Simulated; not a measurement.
Values are calculated unless marked as measured or tabulated.
Task: The mean radii <r> (bohr) of the occupied orbitals of an atom or ion are listed with their occupations. Level of theory: Dirac Kohn-Sham, BLYP, spin-unpolarised, spherical densities, point nucleus (a radial shooting solver on a logarithmic mesh with Libxc functionals).

| orbital | occ. | <r> |
|---|---|---|
| 1s1/2 | 2 | 0.01216 |
| 2s1/2 | 2 | 0.05020 |
| 2p1/2 | 2 | 0.04023 |
| 2p3/2 | 4 | 0.05148 |
| 3s1/2 | 2 | 0.1313 |
| 3p1/2 | 2 | 0.1228 |
| 3p3/2 | 4 | 0.1430 |
| 3d3/2 | 4 | 0.1227 |
| 3d5/2 | 6 | 0.1285 |
| 4s1/2 | 2 | 0.2835 |
| 4p1/2 | 2 | 0.2808 |
| 4p3/2 | 4 | 0.3193 |
| 4d3/2 | 4 | 0.3133 |
| 4d5/2 | 6 | 0.3244 |
| 4f5/2 | 6 | 0.3076 |
| 4f7/2 | 8 | 0.3129 |
| 5s1/2 | 2 | 0.5778 |
| 5p1/2 | 2 | 0.5961 |
| 5p3/2 | 4 | 0.6774 |
| 5d3/2 | 4 | 0.7427 |
| 5d5/2 | 6 | 0.7707 |
| 6s1/2 | 2 | 1.279 |
| 6p1/2 | 2 | 1.431 |
| 6p3/2 | 4 | 1.718 |
| 5f5/2 | 4.71429 | 1.138 |
| 5f7/2 | 6.28571 | 1.189 |
| 7s1/2 | 1 | 3.728 |
| 7p1/2 | 0.333333 | 5.090 |
| 7p3/2 | 0.666667 | 6.271 |

Name the element and its charge. Open shells, if any, are shared by 2j + 1.

Result: Z = 99, einsteinium, charge 0: Es in [Rn] 5f11 7s1 7p1. The 1s radius gives Z: for a bare nucleus <r> = (2 gamma + 1)/(2Z) with gamma = sqrt(1 - (Z/c)^2), 0.01203 bohr for Z = 99, and screening makes it slightly larger (0.01216 here). The occupations add up to 99, and the charge is Z minus that.

Timing: the run behind this took 0.32 s (wall time) on one thread (processor not recorded).
